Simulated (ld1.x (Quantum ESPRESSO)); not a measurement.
Building the RRKJ potential for Zn (Z = 30) (PBEsol, scalar-relativistic).

The input file (ld1.x (Quantum ESPRESSO) 7.5):

```
&input
   title='Zn', zed=30., rel=1, dft='PBESOL', iswitch=3,
   config='[Ar] 3d10 4s1.5 4p0.5',
   nld=3, rlderiv=1.25, eminld=-12.0, emaxld=5.0, deld=0.04
 /
 &inputp
   pseudotype=2, tm=.false., lloc=-1, rcloc=0.95,
   nlcc=.true., new_core_ps=.true.,
   file_pseudopw='Zn.UPF', file_wfcaegen='ae.wfc', file_wfcncgen='nc.wfc', file_beta='beta', file_chi='chi'
 /
3
3S  1  0   2.00   0.00  1.10  1.10  0.0
3P  2  1   6.00   0.00  0.70  0.70  0.0
3D  3  2  10.00   0.00  1.15  1.15  0.0
 &test
   configts(1)='3s2 3p6 3d10 4s1.5 4p0.5'
 /
```

Command:

```bash
ld1.x < Zn.in > Zn.out
```

Output (shortened: banner, matrices, multipoles, cross overlaps and the repeated all-electron block are left out):

```
Program LD1 v.7.5
     --------------------------- All-electron run ----------------------------

     Zn
     scalar relativistic calculation

     atomic number is 30.00
     dft =PBESOL   lsd =0 sic =0 latt =0  beta=0.20 tr2=1.0E-14
     Exchange-correlation= PBESOL
                           (   1   4  10   8   0   0   0)
     mesh =1201 r(mesh) =  99.36527 a.u. xmin = -7.00 dx = 0.01250
     1 Ry =  13.60569312 eV, c = 137.03599908

     n l     nl                  e(Ry)          e(Ha)          e(eV)
     1 0     1S 1( 2.00)      -699.5914      -349.7957     -9518.4259
     2 0     2S 1( 2.00)       -85.1409       -42.5705     -1158.4016
     2 1     2P 1( 6.00)       -73.8362       -36.9181     -1004.5926
     3 0     3S 1( 2.00)        -9.5626        -4.7813      -130.1058
     3 1     3P 1( 6.00)        -6.2064        -3.1032       -84.4422
     3 2     3D 1(10.00)        -0.8328        -0.4164       -11.3309
     4 0     4S 1( 1.50)        -0.4971        -0.2486        -6.7635
     4 1     4P 1( 0.50)        -0.1199        -0.0599        -1.6308

     final scf error:  7.3E-15 reached in  31 iterations

     Etot =   -3589.018700 Ry,   -1794.509350 Ha,  -48831.087038 eV

     Ekin =    3645.785981 Ry,    1822.892990 Ha,   49603.445244 eV
     Encl =   -8649.344236 Ry,   -4324.672118 Ha, -117680.323388 eV
     Eh   =    1554.600953 Ry,     777.300476 Ha,   21151.423489 eV
     Exc  =    -140.061397 Ry,     -70.030698 Ha,   -1905.632383 eV

     normalization and overlap integrals

     s(1S/1S) =  1.000000  <r> =   0.0503  <r2> =    0.0034  r(max) =   0.0329
     s(2S/2S) =  1.000000  <r> =   0.2264  <r2> =    0.0604  r(max) =   0.1894
     s(2P/2P) =  1.000000  <r> =   0.1984  <r2> =    0.0483  r(max) =   0.1513
     s(3S/3S) =  1.000000  <r> =   0.6816  <r2> =    0.5372  r(max) =   0.5908
     s(3P/3P) =  1.000000  <r> =   0.7138  <r2> =    0.6025  r(max) =   0.5908
     s(3D/3D) =  1.000000  <r> =   0.9075  <r2> =    1.1170  r(max) =   0.5691
     s(4S/4S) =  1.000000  <r> =   2.5975  <r2> =    7.9066  r(max) =   2.0623
     s(4P/4P) =  1.000000  <r> =   4.0758  <r2> =   20.4170  r(max) =   2.9633

     ------------------------ End of All-electron run ------------------------

     --------------------- Generating NC pseudopotential ---------------------

      Generating local potential from pseudized AE potential:
      Matching radius rcloc =   0.9500

      Local pseudo, rcloc= 0.950 Estimated cut-off energy=    27.54 Ry

      Computing core charge for nlcc:

       r > 0.31 : true rho core
      Core charge pseudized with two Bessel functions
      Integrated core pseudo-charge :   9.67

      Wfc   3S  rcut= 1.104  Estimated cut-off energy=      109.52 Ry
      This function has    0 nodes for 0 < r <    1.104

      Wfc   3P  rcut= 0.704  Estimated cut-off energy=      355.46 Ry
      This function has    0 nodes for 0 < r <    0.704

      Wfc   3D  rcut= 1.160  Estimated cut-off energy=      173.93 Ry
      This function has    0 nodes for 0 < r <    1.160

     ------------------- End of pseudopotential generation -------------------

     Computing logarithmic derivative in   1.24306
     Computing logarithmic derivative in   1.24306
     Computing the partial wave expansion
     R is outside the sphere for l=    0 j= 0.00
     R is outside the sphere for l=    1 j= 0.00
     R is outside the sphere for l=    2 j= 0.00

     ---------------------- Testing the pseudopotential ----------------------

     Zn
     scalar relativistic calculation

     atomic number is 30.00   valence charge is 20.00
     dft =PBESOL   lsd =0 sic =0 latt =0  beta=0.20 tr2=1.0E-14
     mesh =1201 r(mesh) =  99.36527 xmin = -7.00 dx = 0.01250

     n l     nl             e AE (Ry)        e PS (Ry)    De AE-PS (Ry)
     1 0     3S   1( 2.00)       -9.56260       -9.56259       -0.00001
     2 1     3P   1( 6.00)       -6.20639       -6.20642        0.00004
     3 2     3D   1(10.00)       -0.83280       -0.83281        0.00001
     2 0     4S   1( 1.50)       -0.49711       -0.51393        0.01681  !
     3 1     4P   1( 0.50)       -0.11986       -0.12057        0.00070

     eps = 6.4E-15  iter = 17

     Etot =   -3589.018700 Ry,   -1794.509350 Ha,  -48831.087038 eV
     Etotps =  -493.456007 Ry,    -246.728004 Ha,   -6713.811002 eV

     Ekin =     243.304015 Ry,     121.652008 Ha,    3310.319768 eV
     Encl =    -991.293730 Ry,    -495.646865 Ha,  -13487.238280 eV
     Ehrt =     391.347052 Ry,     195.673526 Ha,    5324.547898 eV
     Ecxc =     -92.272349 Ry,     -46.136175 Ha,   -1255.429266 eV
     (Ecc =     -48.252539 Ry,     -24.126270 Ha,    -656.509240 eV)
     Epseu=     -44.540996 Ry,     -22.270498 Ha,    -606.011122 eV

     ---------------------- End of pseudopotential test ----------------------
```

ld1.x takes every shell without a wave as core, so the model core holds the 4p, 4s electrons as well and exchange and correlation see them twice. This cancels in the reference configuration, but the file is broken for other ones, and its errors say nothing about a proper core correction.

Generation and configuration tests took about 2 s on one core of a shared server CPU.

Transferability test of the new file with ld1.x, input:

```
&input
   title='Zn', zed=30., rel=1, dft='PBESOL', iswitch=2,
   config='[Ar] 3d10 4s1.5 4p0.5'
 /
 &test
   file_pseudo='Zn.UPF', nconf=8,
   configts(1)='3s2 3p6 3d10 4s1.5 4p0.5',
   configts(2)='3s2 3p6 3d10 4s2 4p0',
   configts(3)='3s2 3p6 3d10 4s1 4p0',
   configts(4)='3s2 3p6 3d10 4s0 4p0',
   configts(5)='3s2 3p6 3d9 4s2 4p1',
   configts(6)='3s2 3p6 3d10 4s1.5 4p0',
   configts(7)='3s2 3p5 3d10 4s2 4p0',
   configts(8)='3s2 3p6 3d10 4s0 4p1'
 /
```

```bash
ld1.x < Zn.test.in > Zn.test.out
```

Pseudopotential blocks of its output, shortened (energy terms left out):

```
     ---------------------- Testing the pseudopotential ----------------------

     n l     nl             e AE (Ry)        e PS (Ry)    De AE-PS (Ry)
     1 0     3S   1( 2.00)       -9.56260       -9.56259       -0.00001
     2 1     3P   1( 6.00)       -6.20639       -6.20642        0.00004
     3 2     3D   1(10.00)       -0.83280       -0.83281        0.00001
     2 0     4S   1( 1.50)       -0.49711       -0.51393        0.01681  !
     3 1     4P   1( 0.50)       -0.11986       -0.12057        0.00070

     eps = 6.9E-15  iter = 18

     Etot =   -3589.018700 Ry,   -1794.509350 Ha,  -48831.087038 eV
     Etotps =  -493.456011 Ry,    -246.728005 Ha,   -6713.811049 eV

     ---------------------- End of pseudopotential test ----------------------

          ---------------------- Testing the pseudopotential ----------------------

     n l     nl             e AE (Ry)        e PS (Ry)    De AE-PS (Ry)
     1 0     3S   1( 2.00)       -9.47565       -9.47218       -0.00346
     2 1     3P   1( 6.00)       -6.11918       -6.11638       -0.00280
     3 2     3D   1(10.00)       -0.74737       -0.74453       -0.00283
     2 0     4S   1( 2.00)       -0.44082       -0.45500        0.01418  !
     3 1     4P   1( 0.00)       -0.07904       -0.08267        0.00364

     eps = 7.1E-15  iter = 19

     Etot =   -3589.203378 Ry,   -1794.601689 Ha,  -48833.599715 eV
     Etotps =  -493.647628 Ry,    -246.823814 Ha,   -6716.418134 eV
     dEtot_ae =      -0.184678 Ry
     dEtot_ps =      -0.191617 Ry,   Delta E=       0.006939 Ry

     ---------------------- End of pseudopotential test ----------------------

          ---------------------- Testing the pseudopotential ----------------------

     n l     nl             e AE (Ry)        e PS (Ry)    De AE-PS (Ry)
     1 0     3S   1( 2.00)      -10.18654      -10.20703        0.02049  !
     2 1     3P   1( 6.00)       -6.83114       -6.85085        0.01971  !
     3 2     3D   1(10.00)       -1.45468       -1.47443        0.01975  !
     2 0     4S   1( 1.00)       -1.02785       -1.07620        0.04835  !
     3 1     4P   1( 0.00)       -0.56657       -0.60046        0.03389  !

     eps = 5.7E-16  iter = 19

     Etot =   -3588.475779 Ry,   -1794.237890 Ha,  -48823.700231 eV
     Etotps =  -492.889743 Ry,    -246.444872 Ha,   -6706.106590 eV
     dEtot_ae =       0.542920 Ry
     dEtot_ps =       0.566267 Ry,   Delta E=      -0.023347 Ry

     ---------------------- End of pseudopotential test ----------------------

          ---------------------- Testing the pseudopotential ----------------------

     n l     nl             e AE (Ry)        e PS (Ry)    De AE-PS (Ry)
     1 0     3S   1( 2.00)      -11.00698      -11.05506        0.04809  !
     2 1     3P   1( 6.00)       -7.65251       -7.69740        0.04489  !
     3 2     3D   1(10.00)       -2.26633       -2.31200        0.04566  !
     2 0     4S   1( 0.00)       -1.67795       -1.77299        0.09504  !
     3 1     4P   1( 0.00)       -1.13417       -1.21684        0.08268  !

     eps = 7.6E-15  iter = 14

     Etot =   -3587.127202 Ry,   -1793.563601 Ha,  -48805.351898 eV
     Etotps =  -491.470176 Ry,    -245.735088 Ha,   -6686.792398 eV
     dEtot_ae =       1.891498 Ry
     dEtot_ps =       1.985834 Ry,   Delta E=      -0.094336 Ry

     ---------------------- End of pseudopotential test ----------------------

          ---------------------- Testing the pseudopotential ----------------------

     n l     nl             e AE (Ry)        e PS (Ry)    De AE-PS (Ry)
     1 0     3S   1( 2.00)      -10.13531      -10.12776       -0.00755  !
     2 1     3P   1( 6.00)       -6.76609       -6.76002       -0.00606  !
     3 2     3D   1( 9.00)       -1.33799       -1.32624       -0.01174  !
     2 0     4S   1( 2.00)       -0.63730       -0.65205        0.01475  !
     3 1     4P   1( 1.00)       -0.19018       -0.18349       -0.00669  !

     eps = 4.7E-15  iter = 16

     Etot =   -3588.300612 Ry,   -1794.150306 Ha,  -48821.316959 eV
     Etotps =  -492.749311 Ry,    -246.374655 Ha,   -6704.195909 eV
     dEtot_ae =       0.718088 Ry
     dEtot_ps =       0.706700 Ry,   Delta E=       0.011388 Ry

     ---------------------- End of pseudopotential test ----------------------

          ---------------------- Testing the pseudopotential ----------------------

     n l     nl             e AE (Ry)        e PS (Ry)    De AE-PS (Ry)
     1 0     3S   1( 2.00)       -9.81539       -9.82335        0.00796  !
     2 1     3P   1( 6.00)       -6.45945       -6.46747        0.00802  !
     3 2     3D   1(10.00)       -1.08586       -1.09385        0.00800  !
     2 0     4S   1( 1.50)       -0.72436       -0.75404        0.02968  !
     3 1     4P   1( 0.00)       -0.30877       -0.32504        0.01627  !

     eps = 3.7E-15  iter = 17

     Etot =   -3588.913068 Ry,   -1794.456534 Ha,  -48829.649846 eV
     Etotps =  -493.346444 Ry,    -246.673222 Ha,   -6712.320316 eV
     dEtot_ae =       0.105632 Ry
     dEtot_ps =       0.109567 Ry,   Delta E=      -0.003935 Ry

     ---------------------- End of pseudopotential test ----------------------

          ---------------------- Testing the pseudopotential ----------------------

     n l     nl             e AE (Ry)        e PS (Ry)    De AE-PS (Ry)
     1 0     3S   1( 2.00)      -10.81049      -10.83167        0.02118  !
     2 1     3P   1( 5.00)       -7.44093       -7.45301        0.01208  !
     3 2     3D   1(10.00)       -1.99386       -1.99938        0.00553  !
     2 0     4S   1( 2.00)       -1.17717       -1.21239        0.03522  !
     3 1     4P   1( 0.00)       -0.66144       -0.67664        0.01521  !

     eps = 3.5E-15  iter = 23

     Etot =   -3582.449507 Ry,   -1791.224754 Ha,  -48741.708626 eV
     Etotps =  -486.886562 Ry,    -243.443281 Ha,   -6624.429146 eV
     dEtot_ae =       6.569192 Ry
     dEtot_ps =       6.569449 Ry,   Delta E=      -0.000257 Ry

     ---------------------- End of pseudopotential test ----------------------

          ---------------------- Testing the pseudopotential ----------------------

     n l     nl             e AE (Ry)        e PS (Ry)    De AE-PS (Ry)
     1 0     3S   1( 2.00)      -10.32209      -10.34879        0.02671  !
     2 1     3P   1( 6.00)       -6.96687       -6.99108        0.02421  !
     3 2     3D   1(10.00)       -1.58570       -1.60962        0.02393  !
     2 0     4S   1( 0.00)       -1.10961       -1.15879        0.04918  !
     3 1     4P   1( 1.00)       -0.63646       -0.66343        0.02698  !

     eps = 5.7E-15  iter = 15

     Etot =   -3588.008485 Ry,   -1794.004242 Ha,  -48817.342364 eV
     Etotps =  -492.404071 Ry,    -246.202035 Ha,   -6699.498678 eV
     dEtot_ae =       1.010215 Ry
     dEtot_ps =       1.051940 Ry,   Delta E=      -0.041725 Ry

     ---------------------- End of pseudopotential test ----------------------
```
